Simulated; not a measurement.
Reactions of C4H9Cl (`CCCCCl`).

Calculated with an electronic-structure code (gas phase, PBE0-D4/def2-TZVP geometries, no zero-point term in ΔE). CCSD(T)/CBS is the MP2 limit (def2-TZVPP, def2-QZVPP) plus CCSD(T) − MP2 in def2-TZVPP, frozen cores. This one scheme is used for every species. DFT in def2-TZVPP. For Ge, Se outer-core shells are correlated without core-valence functions, which leaves a few kJ/mol of doubt a bond. Scalar relativity is left out up to krypton. One conformer a species, not always the lowest.

| reaction | CCSD(T)/CBS(def2) (eV) |
| --- | --- |
| `CCCCCl` + H₂S → `CCCCS` + HCl | -0.08 |
| `CCCCCl` + `OCF` → `FCOCCCl` + `CC` | 0.41 |
| `CCCCCl` + `N=C[SeH]` → `CC[Se]C=N` + `CCCl` | -0.10 |
| `CCCCCl` + `NCCN` → `CC(N)CN` + `CCCCl` | -0.15 |
| `CCCCCl` + `CCCCO` → `CCCCOCCCC` + HCl | 0.21 |
| `CCCCCl` + `[NH2][GeH2][OH]` → `[NH2][GeH]([OH])[CH2]Cl` + `CCC` | ? |
| `CCCCCl` + `C=C[SiH3]` → `[SiH3]/C=C\CCl` + `CCC` | ? |
| `CCCCCl` + `CCO` → `CCCC(C)O` + `CCl` | -0.05 |
| `CCCCCl` + `CC(=O)[SeH]` → `C[Se]C(C)=O` + `CCCCl` | 0.01 |
| `CCCCCl` + H₂ → `CCCCl` + CH₄ | ? |

**Question.** Fill in the missing values. (Best estimate.)

**Answer.** Computed: `CCCCCl` + `[NH2][GeH2][OH]` → `[NH2][GeH]([OH])[CH2]Cl` + `CCC`: -0.30 eV; `CCCCCl` + `C=C[SiH3]` → `[SiH3]/C=C\CCl` + `CCC`: +0.01 eV; `CCCCCl` + H₂ → `CCCCl` + CH₄: -0.70 eV.

Largest T1 diagnostic: 0.014, for `CC(=O)[SeH]`.

Wall times of runs on species here (2 to 27 atoms): PBE0-D4/def2-TZVPP single point (27 runs), 0.05 to 9.5 s each on 2 to 5 threads, plus one NVIDIA H100 GPU for 2 of the runs; PBE0-D4/def2-TZVP vibrational analysis (22 runs), 0.15 s to 4.7 min each on 2 to 4 threads. They ran on various AMD EPYC, Arm Neoverse and Intel Xeon processors (where recorded). Some hosts and some GPUs were shared with other jobs. The program was a development build.
